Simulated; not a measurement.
A set of 12 reactions (redistribution), with CCSD(T)/CBS values in kJ/mol:

```csv
reaction,ΔE
`S[SiH2][TeH]` + `FC([SiH3])CCl` → `ClC[SiH2][TeH]` + `FC([SiH3])S`,70.7
`[CH3][SnH2][CH2][SiH3]` + `BCC(B)O` → `BCC(O)[SiH3]` + `B[CH2][SnH2][CH3]`,-16.9
`[NH2][Sn][NH2]` + `C[S][Mg][O][SiH3]` → `C[S][Sn][NH2]` + `[NH2][Mg][O][SiH3]`,-5.9
`[NH2][SnH]([F])[Cl]` + `O[Si@@H](Cl)[Si@@H](O)Cl` → `[NH2][Sn]([F])([Cl])[Cl]` + `O[SiH2][SiH](O)Cl`,28.3
`C[SiH](S)CO` + `[NH2][GeH3]` → `C[SiH](N)S` + `O[CH2][GeH3]`,-43.0
`FC([SiH3])[SiH2]Cl` + `C[C@@H]1C[Si@@H]1F` → `F[SiH2]C(F)[SiH3]` + `C[C@H]1C[Si@H]1Cl`,-6.9
`B[O][AlH][OH]` + `[SiH3]CS` → `B[O][AlH][CH2]S` + `O[SiH3]`,53.3
`O[SiH]([SiH3])S` + `C=[C]([GeH3])C=O` → `C=[C]([SiH3])[GeH3]` + `O=C[SiH](O)S`,15.9
`FB(F)[Si](F)(F)F` + `[GeH3][Br]` → `F[Si](F)(F)[GeH3]` + `FB(F)Br`,-26.6
`N[Si]1(F)CO1` + `N[SiH2]C[SiH2]Cl` → `F[Si]1(Cl)CO1` + `N[SiH2]C[SiH2]N`,30.4
`C[SiH2]BBr` + `BOC` → `CO[SiH2]C` + `BBBr`,49.3
`F[SiH2]C1C[SiH2]1` + `BCB` → `BC[SiH2]F` + `BC1C[SiH2]1`,-42.8
```

Gas-phase electronic energies from the program, PBE0-D4/def2-TZVP geometries. CBS: MP2 limit from def2 TZ/QZ plus the TZ coupled-cluster correction, frozen cores. DFT in def2-TZVPP. B3LYP here is the variant with VWN-RPA as its local correlation; programs differ in this. def2 core potentials past Kr. For Br, Ge, Mg, Sn, Te outer-core shells are correlated without core-valence functions, which leaves a few kJ/mol of doubt a bond. Scalar relativity is left out up to krypton. Each species was taken in one conformer, which may not be the lowest.

(1) Give the mean, mean absolute and largest difference (level minus CCSD(T)/CBS, kJ/mol) for: PBE-D4, r2SCAN-D4, PBE0-D4, ωB97X-V, ωB97M-V, PBE0, B3LYP, HF/def2-TZVPP, MP2/def2-TZVPP, CCSD/def2-TZVPP, CCSD(T)/def2-TZVPP, HF/def2-QZVPP, MP2/def2-QZVPP, SCS-MP2/def2-QZVPP. (Estimate.)

The largest T1 diagnostic in the set is 0.016, for `[NH2][Sn][NH2]` (customary mark 0.02).

CCSD(T)/CBS is a level of theory with its own doubt, and the functionals carry their triple-zeta basis error, so these figures describe this set and don't rank the functionals.

Results:

(1) The program gave:
```json
{"level": "PBE-D4", "mean": "0.7", "mean absolute": "5.8", "largest": "13.8"}
{"level": "r2SCAN-D4", "mean": "0.2", "mean absolute": "2.9", "largest": "9.1"}
{"level": "PBE0-D4", "mean": "1.7", "mean absolute": "3.3", "largest": "12.9"}
{"level": "ωB97X-V", "mean": "2.3", "mean absolute": "3.1", "largest": "5.9"}
{"level": "ωB97M-V", "mean": "0.4", "mean absolute": "2.0", "largest": "5.8"}
{"level": "PBE0", "mean": "2.2", "mean absolute": "3.3", "largest": "13.7"}
{"level": "B3LYP", "mean": "1.4", "mean absolute": "2.2", "largest": "6.9"}
{"level": "HF/def2-TZVPP", "mean": "4.9", "mean absolute": "10.5", "largest": "22.3"}
{"level": "MP2/def2-TZVPP", "mean": "-0.1", "mean absolute": "1.7", "largest": "4.1"}
{"level": "CCSD/def2-TZVPP", "mean": "1.6", "mean absolute": "1.9", "largest": "4.2"}
{"level": "CCSD(T)/def2-TZVPP", "mean": "0.9", "mean absolute": "1.5", "largest": "3.1"}
{"level": "HF/def2-QZVPP", "mean": "4.6", "mean absolute": "10.8", "largest": "22.3"}
{"level": "MP2/def2-QZVPP", "mean": "-0.8", "mean absolute": "1.5", "largest": "-2.9"}
{"level": "SCS-MP2/def2-QZVPP", "mean": "0.1", "mean absolute": "1.7", "largest": "5.3"}
```

Wall times of runs on species here (4 to 15 atoms): PBE-D4/def2-TZVPP single point (48 runs), 0.75 to 4.2 s each on 2 to 4 threads, plus one NVIDIA H100 GPU for 3 of the runs; r2SCAN-D4/def2-TZVPP single point (48 runs), 1.6 to 8 s each on 2 to 4 threads, plus one NVIDIA H100 GPU for 3 of the runs; B97M-V/def2-TZVPP single point (27 runs), 2.7 to 16 s each on 2 to 4 threads; wB97M-V/def2-TZVPP single point (48 runs), 3.2 to 21 s each on 2 to 4 threads, plus one NVIDIA H100 GPU for 3 of the runs; PBE0-D4/def2-TZVP relaxation (48 runs), 4.6 s to 2.3 min each on 2 to 4 threads, plus one NVIDIA H100 GPU for 4 of the runs; PBE0-D4/def2-TZVP vibrational analysis (27 runs), 21 s to 4.6 min each on 2 to 4 threads, plus one NVIDIA H100 GPU for one of the runs. They ran on various AMD EPYC, Arm Neoverse and Intel Xeon processors (where recorded). Some hosts and some GPUs were shared, so the times are rough. The program was a development build.
